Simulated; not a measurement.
Au3+, configuration [Xe] 4f14 5d8.

All-electron calculation, scalar-relativistic Kohn-Sham, B86b exchange with PBE correlation, spin-polarised, spherical densities, finite nucleus; open shells are filled with parallel spins first (spin-orbit coupling, left out, can overturn this in heavy ions); Fermi nuclear charge, rms radius 5.4371 fm. Program: a radial shooting solver on a logarithmic mesh with Libxc functionals.

Energy parts (eV):
part                       energy
total                  -517196.77
kinetic                 578361.60
electron-nucleus      -1283873.63
Hartree                 198177.59
exchange-correlation     -9862.32

Orbitals (lengths in bohr, moments of r in powers of bohr; r(max) is where P^2 peaks):
orbital,occ.,eigenvalue (eV),r(max),<1/r>,<r>,<r^2>
1s up,1,-80784.70,0.01042,95.71,0.01687,0.0003933
1s down,1,-80784.70,0.01042,95.71,0.01687,0.0003933
2s up,1,-14284.82,0.06018,22.45,0.07113,0.005996
2s down,1,-14284.66,0.06018,22.45,0.07113,0.005996
2p up,3,-12358.21,0.04981,19.97,0.06424,0.005046
2p down,3,-12358.08,0.04981,19.97,0.06424,0.005046
3s up,1,-3399.690,0.1696,8.322,0.1839,0.03866
3s down,1,-3399.631,0.1696,8.322,0.1838,0.03866
3p up,3,-2840.548,0.1690,7.593,0.1851,0.03973
3p down,3,-2840.482,0.1690,7.593,0.1851,0.03973
3d up,5,-2242.195,0.1376,7.146,0.1677,0.03292
3d down,5,-2242.078,0.1376,7.146,0.1677,0.03292
4s up,1,-766.6464,0.3827,3.566,0.4071,0.1870
4s down,1,-766.4907,0.3827,3.566,0.4071,0.1870
4p up,3,-583.2125,0.4028,3.221,0.4335,0.2136
4p down,3,-583.0691,0.4028,3.221,0.4335,0.2135
4d up,5,-362.6563,0.4103,2.886,0.4583,0.2427
4d down,5,-362.4905,0.4103,2.887,0.4583,0.2426
4f up,7,-117.8473,0.3756,2.462,0.4986,0.3014
4f down,7,-117.6095,0.3755,2.465,0.4978,0.3001
5s up,1,-145.0865,0.8482,1.462,0.9251,0.9594
5s down,1,-144.0124,0.8466,1.467,0.9229,0.9550
5p up,3,-96.3112,0.9517,1.246,1.063,1.275
5p down,3,-94.9885,0.9494,1.250,1.061,1.270
5d up,5,-41.3229,1.186,0.9072,1.431,2.366
5d down,3,-39.8602,1.183,0.9053,1.437,2.394
6s up,0,-33.6853,2.043,0.5636,2.267,5.735
6s down,0,-32.7760,2.059,0.5560,2.292,5.863
6p up,0,-23.8916,2.492,0.4558,2.771,8.581
6p down,0,-23.2721,2.520,0.4483,2.809,8.811

The highest occupied level is 5d down at -39.860 eV. The spin density at the nucleus is -12.28 e/bohr^3 (1s -0.13, 2s -1.54, 3s 0.07, 4s 1.79, 5s -12.46). The density falls to 0.001 e/bohr^3 at r = 3.29 bohr. The electron density at the nucleus is 2.302e+06 e/bohr^3 (large components only). For comparison, the ionisation energy in NIST's Atomic Spectra Database is 45 eV (theoretical). In exact Kohn-Sham theory the highest level is minus the ionisation energy, but local and semilocal functionals leave it too shallow, through self-interaction and a potential that decays too fast; potentials with the right tail come closer.

Time and hardware: the run behind this needed 0.3 s on one thread (processor not recorded).
